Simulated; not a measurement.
A run on `N[SiH2]C(F)S` with other settings.

```yaml
crystal:
  periodic: [false, false, false]
  atoms:
    - {symbol: N, position_ang: [0.248925, 1.410973, 0.740389]}
    - {symbol: Si, position_ang: [-0.849920, 0.190936, 0.249423]}
    - {symbol: C, position_ang: [0.079445, -1.305635, -0.467693]}
    - {symbol: F, position_ang: [0.625046, -2.058977, 0.574792]}
    - {symbol: S, position_ang: [1.320544, -0.795551, -1.645487]}
    - {symbol: H, position_ang: [0.667675, 1.414583, 1.654877]}
    - {symbol: H, position_ang: [0.222503, 2.329452, 0.333115]}
    - {symbol: H, position_ang: [-1.711439, 0.743002, -0.824950]}
    - {symbol: H, position_ang: [-1.660256, -0.315302, 1.388797]}
    - {symbol: H, position_ang: [-0.596961, -1.965228, -1.021607]}
    - {symbol: H, position_ang: [1.719839, 0.294746, -0.961255]}
basis:
  gaussian: {orbitals: cc-pVDZ, nuclear_model: gaussian}
hamiltonian: {xc: {name: HSE06}}
scf: {lower_state_search: light}
output: {forces: true}
```

```sh
$ dft run in.yaml --threads 4 --pin off --events-out ev --progress --plain --max-ram 10444MiB
```

Output, abridged:

```
Functional definition: HSE06
1031 factors; integrals over basis functions are off by at most 1.4e-3 eV
99 factors; integrals over basis functions are off by at most 2.9e-7 eV
mean field evaluation 1: about -24035.7947 eV, gradient 5.4e1 eV
mean field evaluation 2: about -24028.1107 eV, gradient 7.7e1 eV
mean field evaluation 4: about -24041.4655 eV, gradient 3.1e0 eV
mean field evaluation 8: about -24041.7377 eV, gradient 4.5e-1 eV
mean field evaluation 16: about -24041.7383 eV, gradient 1.2e-4 eV
mean field -24041.73825531 eV, -883.5175848070 hartree, gradient 2.4e-5 eV, S^2 0.000000; 0 other end points of the search recorded, 0 dependent functions left out
reference -24041.73829088 eV, -883.5175861142 hartree; 29, 29 occupied and 79, 79 virtual orbitals, 1031 factors
Total energy: -24041.73829088 eV, -883.5175861142 hartree
Atom 0 at     0.248925     1.410973     0.740389 Å, force     0.404449     0.165309    -0.041750 eV/Å
Atom 1 at    -0.849920     0.190936     0.249423 Å, force    -0.338505    -0.389343    -0.089216 eV/Å
Atom 2 at     0.079445    -1.305635    -0.467693 Å, force     0.032031    -0.106071     0.196899 eV/Å
Atom 3 at     0.625046    -2.058977     0.574792 Å, force     0.019937     0.007202     0.118594 eV/Å
Atom 4 at     1.320544    -0.795551    -1.645487 Å, force     0.174174    -0.175085    -0.466244 eV/Å
Atom 5 at     0.667675     1.414583     1.654877 Å, force     0.121244     0.021780     0.314027 eV/Å
Atom 6 at     0.222503     2.329452     0.333115 Å, force    -0.026082     0.320907    -0.107850 eV/Å
Atom 7 at    -1.711439     0.743002    -0.824950 Å, force    -0.136808     0.111732    -0.159338 eV/Å
Atom 8 at    -1.660256    -0.315302     1.388797 Å, force    -0.143567    -0.075322     0.194349 eV/Å
Atom 9 at    -0.596961    -1.965228    -1.021607 Å, force    -0.187819    -0.160033    -0.172429 eV/Å
Atom 10 at     1.719839     0.294746    -0.961255 Å, force     0.080946     0.278921     0.212958 eV/Å
Dipole moment:    -0.159312     0.543301     0.157166 e Å
```

Hardware: 4 threads of an Intel Xeon 6975P-C on a shared host. Wall time 1.1 s, peak host memory 0.46 GiB.
